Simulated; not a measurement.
Trial structure: C3H12Si2 (intended: SMILES CC[Si@H](C)[SiH3]), every atom displaced at random, sigma 0.10 A.

```xyz
17

C     -1.0678     1.8999    -0.2416
C     -1.3970     0.2384     0.0407
Si     0.0455    -0.5038    -0.3854
C      0.0708    -2.2444    -0.0044
Si     2.0356     0.3515     0.7987
H     -0.3926     2.4789     0.0485
H     -2.2228     2.4268    -0.2003
H     -1.0862     2.1693    -1.4784
H     -1.6259     0.3168     1.1569
H     -2.1317    -0.1593    -0.3905
H      0.6738    -0.2429    -1.7805
H     -0.0634    -2.5104     0.8154
H      0.8053    -2.7620    -0.4775
H     -0.7790    -2.5819    -0.6477
H      2.1979     1.5460     0.4140
H      1.7984     0.0064     2.0912
H      3.1393    -0.4293     0.2410
```
Charge 0, spin multiplicity 1.

Where does a relaxation with PBE0/def2-TZVP, restricted take it?

After 11 energy evaluations the energy has fallen by 145.5 kcal/mol and the intended bonds are there. The end point (C1): minimum.

Final geometry:
Bond lengths (Å): C1–C2 1.526, C1–H6 1.093, C1–H7 1.093, C1–H8 1.093, C2–Si3 1.886, C2–H9 1.096, C2–H10 1.097, Si3–C4 1.879, Si3–Si5 2.349, Si3–H11 1.495, C4–H12 1.093, C4–H13 1.092, C4–H14 1.093, Si5–H15 1.490, Si5–H16 1.492, Si5–H17 1.490; angles (°): C2–C1–H6 111.6, C2–C1–H7 111.6, C2–C1–H8 111.4, H6–C1–H7 107.4, H6–C1–H8 107.2, H7–C1–H8 107.5, C1–C2–Si3 114.7, C1–C2–H9 110.4, C1–C2–H10 110.2, Si3–C2–H9 108.2, Si3–C2–H10 107.2, H9–C2–H10 105.8, C2–Si3–C4 110.9, C2–Si3–Si5 111.2, C2–Si3–H11 108.4, C4–Si3–Si5 110.0, C4–Si3–H11 109.0, Si5–Si3–H11 107.2, Si3–C4–H12 111.1, Si3–C4–H13 111.1, Si3–C4–H14 110.6, H12–C4–H13 108.0, H12–C4–H14 108.0, H13–C4–H14 108.0, Si3–Si5–H15 112.1, Si3–Si5–H16 110.8, Si3–Si5–H17 110.8, H15–Si5–H16 107.6, H15–Si5–H17 107.8, H16–Si5–H17 107.6.

Bonds are judged by distance (1.2 times the sum of covalent radii, 1.32 for bridging hydrogen, 1.5 where pieces are held stiffly; atoms across a flat four-ring of two O, N, S or halogen bridges, and doubly bridged s-block atoms, are not joined).
